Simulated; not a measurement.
The nuclear charge of neutral americium is varied continuously with 95 electrons held in [Rn] 5f7 7s2. All-electron calculation, Dirac Kohn-Sham, PBEsol, spin-unpolarised, spherical densities, finite nucleus; open shells fill j = l - 1/2 first; Fermi nuclear charge, rms radius 5.9048 fm. Program: a radial shooting solver on a logarithmic mesh with Libxc functionals. By the Hellmann-Feynman theorem dE/dZ = E(electron-nucleus)/Z, the electronic potential at the nucleus (averaged over a nucleus of fixed radius).

Z = 94.9: E (hartree) -30405.4908; E(electron-nucleus)/Z (hartree) -832.770; HOMO 5f7/2; e(HOMO) (eV) -0.697; <r> HOMO (bohr) 1.458
Z = 95: E (hartree) -30488.8477; E(electron-nucleus)/Z (hartree) -834.369; HOMO 5f7/2; e(HOMO) (eV) -1.666; <r> HOMO (bohr) 1.425
Z = 95.1: E (hartree) -30572.3647; E(electron-nucleus)/Z (hartree) -835.970; HOMO 5f7/2; e(HOMO) (eV) -2.686; <r> HOMO (bohr) 1.399
Z = 95.2: E (hartree) -30656.0417; E(electron-nucleus)/Z (hartree) -837.572; HOMO 5f7/2; e(HOMO) (eV) -3.749; <r> HOMO (bohr) 1.376
Z = 95.3: E (hartree) -30739.8791; E(electron-nucleus)/Z (hartree) -839.176; HOMO 5f7/2; e(HOMO) (eV) -4.853; <r> HOMO (bohr) 1.355
Z = 95.4: E (hartree) -30823.8769; E(electron-nucleus)/Z (hartree) -840.781; HOMO 5f7/2; e(HOMO) (eV) -5.994; <r> HOMO (bohr) 1.336
Z = 95.5: E (hartree) -30908.0354; E(electron-nucleus)/Z (hartree) -842.389; HOMO 7s1/2; e(HOMO) (eV) -7.002; <r> HOMO (bohr) 3.732
Z = 95.6: E (hartree) -30992.3548; E(electron-nucleus)/Z (hartree) -843.998; HOMO 7s1/2; e(HOMO) (eV) -7.676; <r> HOMO (bohr) 3.675
Z = 95.7: E (hartree) -31076.8352; E(electron-nucleus)/Z (hartree) -845.610; HOMO 7s1/2; e(HOMO) (eV) -8.366; <r> HOMO (bohr) 3.621
Z = 95.8: E (hartree) -31161.4768; E(electron-nucleus)/Z (hartree) -847.224; HOMO 7s1/2; e(HOMO) (eV) -9.070; <r> HOMO (bohr) 3.569
Z = 95.9: E (hartree) -31246.2800; E(electron-nucleus)/Z (hartree) -848.840; HOMO 7s1/2; e(HOMO) (eV) -9.790; <r> HOMO (bohr) 3.520
Z = 96: E (hartree) -31331.2448; E(electron-nucleus)/Z (hartree) -850.458; HOMO 7s1/2; e(HOMO) (eV) -10.524; <r> HOMO (bohr) 3.473

The central difference of E at Z = 95 is -834.369 hartree, to compare with the third column; the second derivative is -16 hartree. No converged solution with all levels bound was reached at Z = 94.8.

Run times: 13 timed runs behind this (1 unconverged or failed) lasted 0.29 to 2.4 s of wall time each (median 0.3 s), on one thread (processor not recorded).
